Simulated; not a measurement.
Input (PBE0/def2-TZVP):

Input:
```yaml
crystal:
  periodic: [false, false, false]
  atoms:
    - {symbol: S, position_ang: [-0.00363453, -0.14274570, -1.42474196]}
    - {symbol: H, position_ang: [0.98044135, 0.77796694, -1.50922476]}
    - {symbol: H, position_ang: [-0.97661241, 0.79001560, -1.50559534]}
    - {symbol: S, position_ang: [0.00497619, 0.14272871, 1.42473961]}
    - {symbol: H, position_ang: [0.96571839, -0.80260516, 1.50581212]}
    - {symbol: H, position_ang: [-0.99101385, -0.76510562, 1.50904562]}
basis:
  gaussian:
    orbitals: def2-TZVP
hamiltonian:
  xc: {name: PBE0}
total_charge: 1
magnetization: {spin_polarized: true, initial_magnetization: 1}
relax: {f_tol: 0.003, max_steps: 100}
```

Output:

```
Functional definition: PBE0
integrals: 0.03 GiB planned
718 factors; their error is unknown
mean field: 0.34 GiB planned
mean field evaluation 1: about -21718.8200 eV, gradient 1.7e1 eV
mean field evaluation 2: about -21719.4924 eV, gradient 1.4e1 eV
mean field evaluation 4: about -21720.2487 eV, gradient 4.3e-1 eV
mean field evaluation 8: about -21720.2939 eV, gradient 9.7e-2 eV
mean field evaluation 16: about -21720.2939 eV, gradient 4.4e-5 eV
mean field -21720.29391930 eV, -798.2060789903 hartree, gradient 4.4e-5 eV, S^2 0.756564; 0 other end points of the search recorded, 0 dependent functions left out
the calculation of the forces begins
reference -21720.29394519 eV, -798.2060799418 hartree; 18, 17 occupied and 80, 81 virtual orbitals, 718 factors
relax step   1: F+E_penalty+E_count = -21720.29391930 eV  Δ(F+E_penalty+E_count) = +0.000e0 eV  max|allowed force component| = 1.631e-1 eV/Å  Δτ_max = 0.0000 Å  (28 SCF iters, accepted)
these checks for a lower state are left out or cut short: starts, cluster_reference, orbital_swaps, neighbouring_geometries, increment
integrals: 0.03 GiB planned
718 factors; their error is unknown
mean field: 0.34 GiB planned
mean field -21720.28331921 eV, -798.2056894443 hartree, gradient 9.1e-6 eV, S^2 0.756461; 0 other end points of the search recorded, 0 dependent functions left out
the calculation of the forces begins
reference -21720.28334476 eV, -798.2056903831 hartree; 18, 17 occupied and 80, 81 virtual orbitals, 718 factors
relax step   2: F+E_penalty+E_count = -21720.28331921 eV  Δ(F+E_penalty+E_count) = +1.060e-2 eV  max|allowed force component| = 3.722e-1 eV/Å  Δτ_max = 0.0830 Å  (30 SCF iters, rejected (line search))
these checks for a lower state are left out or cut short: starts, cluster_reference, orbital_swaps, neighbouring_geometries, increment
integrals: 0.03 GiB planned
718 factors; their error is unknown
mean field: 0.34 GiB planned
mean field evaluation 32: about -21720.2992 eV, gradient 6.6e-6 eV
mean field -21720.29915544 eV, -798.2062714150 hartree, gradient 6.6e-6 eV, S^2 0.756523; 0 other end points of the search recorded, 0 dependent functions left out
the calculation of the forces begins
reference -21720.29918119 eV, -798.2062723610 hartree; 18, 17 occupied and 80, 81 virtual orbitals, 718 factors
relax step   3: F+E_penalty+E_count = -21720.29915544 eV  Δ(F+E_penalty+E_count) = -5.236e-3 eV  max|allowed force component| = 4.315e-2 eV/Å  Δτ_max = 0.0400 Å  (30 SCF iters, accepted)
these checks for a lower state are left out or cut short: starts, cluster_reference, orbital_swaps, neighbouring_geometries, increment
integrals: 0.03 GiB planned
718 factors; their error is unknown
mean field: 0.34 GiB planned
mean field -21720.29883695 eV, -798.2062597106 hartree, gradient 6.3e-6 eV, S^2 0.756525; 0 other end points of the search recorded, 0 dependent functions left out
the calculation of the forces begins
reference -21720.29886269 eV, -798.2062606563 hartree; 18, 17 occupied and 80, 81 virtual orbitals, 718 factors
relax step   4: F+E_penalty+E_count = -21720.29883695 eV  Δ(F+E_penalty+E_count) = +3.185e-4 eV  max|allowed force component| = 1.268e-1 eV/Å  Δτ_max = 0.0048 Å  (32 SCF iters, rejected (line search))
these checks for a lower state are left out or cut short: starts, cluster_reference, orbital_swaps, neighbouring_geometries, increment
integrals: 0.03 GiB planned
718 factors; their error is unknown
mean field: 0.34 GiB planned
mean field -21720.29931828 eV, -798.2062773991 hartree, gradient 7.7e-6 eV, S^2 0.756529; 0 other end points of the search recorded, 0 dependent functions left out
the calculation of the forces begins
reference -21720.29934403 eV, -798.2062783454 hartree; 18, 17 occupied and 80, 81 virtual orbitals, 718 factors
relax step   5: F+E_penalty+E_count = -21720.29931828 eV  Δ(F+E_penalty+E_count) = -1.628e-4 eV  max|allowed force component| = 2.450e-2 eV/Å  Δτ_max = 0.0023 Å  (26 SCF iters, accepted)
these checks for a lower state are left out or cut short: starts, cluster_reference, orbital_swaps, neighbouring_geometries, increment
integrals: 0.03 GiB planned
718 factors; their error is unknown
mean field: 0.34 GiB planned
mean field -21720.29940530 eV, -798.2062805972 hartree, gradient 7.2e-6 eV, S^2 0.756534; 0 other end points of the search recorded, 0 dependent functions left out
the calculation of the forces begins
reference -21720.29943107 eV, -798.2062815441 hartree; 18, 17 occupied and 80, 81 virtual orbitals, 718 factors
relax step   6: F+E_penalty+E_count = -21720.29940530 eV  Δ(F+E_penalty+E_count) = -8.702e-5 eV  max|allowed force component| = 4.006e-4 eV/Å  Δτ_max = 0.0038 Å  (26 SCF iters, accepted)
integrals: 0.03 GiB planned
718 factors; their error is unknown
mean field: 0.34 GiB planned
mean field evaluation 64: about -21720.2994 eV, gradient 9.7e-2 eV
mean field -21720.29940530 eV, -798.2062805972 hartree, gradient 7.4e-6 eV, S^2 0.756534; 1 other end points of the search recorded, 0 dependent functions left out
the calculation of the forces begins
reference -21720.29943107 eV, -798.2062815441 hartree; 18, 17 occupied and 80, 81 virtual orbitals, 718 factors
Total energy: -21720.29943107 eV, -798.2062815441 hartree
Atom 0 at    -0.004026    -0.150655    -1.391631 Å, force    -0.000169    -0.000063    -0.000400 eV/Å
Atom 1 at     0.978665     0.769819    -1.484320 Å, force     0.000119    -0.000011    -0.000149 eV/Å
Atom 2 at    -0.974593     0.782939    -1.480852 Å, force     0.000051     0.000183    -0.000146 eV/Å
Atom 3 at     0.004669     0.150647     1.391630 Å, force    -0.000166     0.000067     0.000401 eV/Å
Atom 4 at     0.964061    -0.794414     1.480913 Å, force     0.000119     0.000008     0.000149 eV/Å
Atom 5 at    -0.988902    -0.758081     1.484295 Å, force     0.000046    -0.000184     0.000146 eV/Å
Dipole moment:    -0.003062     0.000039     0.000005 e Å
```

It need not be the lowest isomer of its formula.
